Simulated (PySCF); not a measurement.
**Dipole moment and polarisability of In(CNMe)H3**

Species: In(CNMe)H3, C2H6InN.
Geometry (PBE0-D3(BJ)/def2-SVP, Å), atoms numbered from 1 in this order:
```xyz
10
C2H6InN angstrom
In    -0.0002    0.0057   -2.6408
C     -0.0055    0.0003   -0.2293
N     -0.0015   -0.0021    0.9329
C      0.0011   -0.0049    2.3408
H     -1.0330   -0.0160    2.7130
H      0.5101    0.8955    2.7123
H      0.5279   -0.8966    2.7087
H      1.7298    0.0073   -2.8375
H     -0.8658    1.5021   -2.8462
H     -0.8629   -1.4913   -2.8537
```

Level: CAM-B3LYP/def2-SVPD (PySCF), static field, nuclei fixed, core orbitals frozen in the response. The polarisability tensor in these axes (au):

```
x   68.51  0.00  0.07
y    0.00 68.48 -0.05
z    0.07 -0.05 95.09
```

Question: Give the principal values, the mean and the anisotropy Δα = √{½[(α1 − α2)² + (α2 − α3)² + (α1 − α3)²]}.

Answer: Principal values 68.48, 68.51 and 95.09 au; mean 77.36 au = 11.46 Å³ = 12.76 × 10⁻⁴⁰ C²·m²/J; Δα = 26.60 au (34 % of the mean).

Question: What is the dipole moment, and where does it point?

Answer: (0.00, -0.02, 7.43) D, 7.43 D in size, pointing from the negative to the positive side. Measured along this direction, the outermost atoms are H10, H9 and H8 at the negative end and H5, H7 and H6 at the positive end.

Question: What molar refraction does this α imply?

Answer: Lorentz–Lorenz: R = (4π/3)N_A α = 2.5225 cm³/(mol·Å³) × 11.46 Å³ = 28.9 cm³/mol, in the limit of long wavelengths.

Question: What depolarisation ratio follows for Rayleigh scattering of linearly polarised light, taking the static tensor?

Answer: ρ = 3Δα²/(45ᾱ² + 4Δα²) = 2122.6/(269321 + 2830.1) = 0.0078.

Question: Find the Langevin capture rate constant for O2+ (31.990 u) meeting this molecule (158.954 u), k = 2.342 × 10⁻⁹ cm³/s × √(α in Å³ / reduced mass in u).

Answer: The reduced mass is 26.63 u, so k = 1.54 × 10⁻⁹ cm³/s. The formula leaves out the permanent dipole, which adds to the capture rate.

Question: How large is μ²/3kT at 250 K beside α?

Answer: In Gaussian units μ²/3kT = 533.57 Å³ against 11.46 Å³, a ratio of 46.54; the Debye molar polarisation (4π/3)N_A(α + μ²/3kT) is 1374.9 cm³/mol, leaving out the vibrational part.

Question: Sum over states: ᾱ = Σ f/ω², ω in Eh. What share falls to these 10 lowest TDDFT singlets (eV, f)? 6.04, 0.0000; 6.10, 0.0070; 6.10, 0.0066; 6.38, 0.2460; 6.65, 0.0175; 6.65, 0.0191; 6.82, 0.1569; 6.82, 0.1560; 7.62, 0.0648; 7.63, 0.0655.

Answer: They add up to 12.00 au, 15.5 % of the 77.36 au; the largest single term is 4.48 au, from the state at 6.38 eV. Terms in order: 0.00, 0.14, 0.13, 4.48, 0.29, 0.32, 2.50, 2.48, 0.83, 0.83 au. Higher excitations give the rest. The strengths listed sum to 0.739.

Isolated species at its PBE0-D3(BJ)/def2-SVP geometry, gas phase. Atoms past krypton carry effective core potentials; spin–orbit coupling is left out.

Timing: the TDDFT CAM-B3LYP/def2-SVPD run behind this (10 atoms in its input) took 55 s on one thread (processor not recorded).
